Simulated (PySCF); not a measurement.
C3H12Si2.
SMILES with atom numbers: `[CH3:1][CH2:2][CH2:3][SiH2:4][SiH3:5]` (hydrogens: H6, H7, H8 on C1; H9, H10 on C2; H11, H12 on C3; H13, H14 on Si4; H15, H16, H17 on Si5)

The same species was optimised twice, with GFN2-xTB and with PBE0-D3(BJ)/def2-SVP (PySCF), and the same property calculations (PySCF, gas phase) were run on both structures.

```
       coordinate  GFN2-xTB  PBE0-D3(BJ)/def2-SVP  change
      Si4–Si5 (Å)     2.311                 2.349  +0.038
      Si4–H13 (Å)     1.472                 1.499  +0.027
      Si4–H14 (Å)     1.471                 1.498  +0.027
       C3–Si4 (Å)     1.907                 1.892  -0.015
        C1–H6 (Å)     1.088                 1.102  +0.014
        C1–H8 (Å)     1.089                 1.102  +0.013
       C3–H12 (Å)     1.092                 1.105  +0.013
        C1–H7 (Å)     1.088                 1.101  +0.013
       C3–H11 (Å)     1.092                 1.105  +0.013
        C2–H9 (Å)     1.093                 1.104  +0.011
       C2–H10 (Å)     1.094                 1.105  +0.011
        C1–C2 (Å)     1.525                 1.521  -0.004
        C2–C3 (Å)     1.525                 1.528  +0.003
  Si5–Si4–H14 (°)     113.3                 108.7    -4.6
   C3–Si4–H14 (°)     106.5                 110.4    +3.9
  Si5–Si4–H13 (°)     112.4                 108.6    -3.8
   C3–Si4–H13 (°)     107.1                 110.2    +3.1
  H13–Si4–H14 (°)     105.5                 107.8    +2.3
   Si4–C3–H12 (°)     109.9                 107.7    -2.2
    H9–C2–H10 (°)     107.5                 105.4    -2.1
   Si4–C3–H11 (°)     109.8                 107.9    -1.9
 C1–C2–C3–Si4 (°)       178                   180      +2
C2–C3–Si4–Si5 (°)        58                    62      +4
```

Rotational constants: A = 5029, B = 1313, C = 1115 MHz (GFN2-xTB) against A = 4979, B = 1286, C = 1098 MHz (PBE0-D3(BJ)/def2-SVP). Point groups within 0.08 Å: C1 and C1. Atoms that the bonding makes alike are paired by their places after alignment. End groups have turned between the structures, so H15, H16, H17 are left out of the comparison.

On the GFN2-xTB structure: lowest singlet, TDDFT (eV) 7.23 [CAM-B3LYP/def2-SVPD]; lowest triplet, Tamm–Dancoff (eV) 6.39 [CAM-B3LYP/def2-SVPD]; isotropic polarisability (au) 94.9 [CAM-B3LYP/def2-SVPD]; HOMO (eV) -9.48 [CAM-B3LYP/def2-SVPD]; LUMO (eV) 0.96 [CAM-B3LYP/def2-SVPD]; dipole (D) 0.76 [CAM-B3LYP/def2-SVPD]; HOMO (eV) -8.25 [PBE0/pcSseg-1]; LUMO (eV) 0.06 [PBE0/pcSseg-1]; dipole (D) 0.81 [PBE0/pcSseg-1]; GIAO shielding of C1 (ppm) 165.5 [PBE0/pcSseg-1]; GIAO shielding of C2 (ppm) 161.7 [PBE0/pcSseg-1]; GIAO shielding of C3 (ppm) 170.9 [PBE0/pcSseg-1]; GIAO shielding of Si4 (ppm) 425.9 [PBE0/pcSseg-1]; GIAO shielding of Si5 (ppm) 469.9 [PBE0/pcSseg-1].

Question: What do these properties become on the PBE0-D3(BJ)/def2-SVP structure?

Answer: 
```
                                    property                level  on GFN2-xTB  on PBE0-D3(BJ)/def2-SVP  change
                  lowest singlet, TDDFT (eV)  CAM-B3LYP/def2-SVPD         7.23                     7.16   -0.07
           lowest triplet, Tamm–Dancoff (eV)  CAM-B3LYP/def2-SVPD         6.39                     6.35   -0.04
               isotropic polarisability (au)  CAM-B3LYP/def2-SVPD         94.9                     97.5    +2.6
                                   HOMO (eV)  CAM-B3LYP/def2-SVPD        -9.48                    -9.24   +0.24
                                   LUMO (eV)  CAM-B3LYP/def2-SVPD         0.96                     1.04   +0.08
                                  dipole (D)  CAM-B3LYP/def2-SVPD         0.76                     0.97   +0.21
energy, GFN2-xTB geometry as zero (kcal/mol)  CAM-B3LYP/def2-SVPD          0.0                     -2.3    -2.3
                                   HOMO (eV)        PBE0/pcSseg-1        -8.25                    -8.03   +0.22
                                   LUMO (eV)        PBE0/pcSseg-1         0.06                     0.27   +0.21
                                  dipole (D)        PBE0/pcSseg-1         0.81                     1.00   +0.19
energy, GFN2-xTB geometry as zero (kcal/mol)        PBE0/pcSseg-1          0.0                     -2.3    -2.3
                  GIAO shielding of C1 (ppm)        PBE0/pcSseg-1        165.5                    164.1    -1.4
                  GIAO shielding of C2 (ppm)        PBE0/pcSseg-1        161.7                    161.4    -0.3
                  GIAO shielding of C3 (ppm)        PBE0/pcSseg-1        170.9                    172.0    +1.1
                 GIAO shielding of Si4 (ppm)        PBE0/pcSseg-1        425.9                    419.0    -6.9
                 GIAO shielding of Si5 (ppm)        PBE0/pcSseg-1        469.9                    461.6    -8.3
```

The heavy atoms differ by 0.034 Å rms after alignment. Among the bonds compared Si4–Si5 changes most (+0.038 Å). Changes are differences of the printed values. Neither structure is proved a minimum here.

Shape of the structure used: `[CH3:1][CH2:2][CH2:3][SiH2:4][SiH3:5]`: C1–C2–C3–Si4 180°, C2–C3–Si4–Si5 62°.

Wall times with 17 atoms in the input: PBE0/pcSseg-1 NMR shielding (2 runs), 17 to 18 s each; PBE0-D3(BJ)/def2-SVP geometry optimisation, 37 s; TDDFT CAM-B3LYP/def2-SVPD (2 runs), 66 s to 1.7 min each. They ran on one thread of Arm Neoverse V2 (where recorded). The times give a sense of scale, and aren't a controlled comparison. Some hosts were shared, so the times are rough.
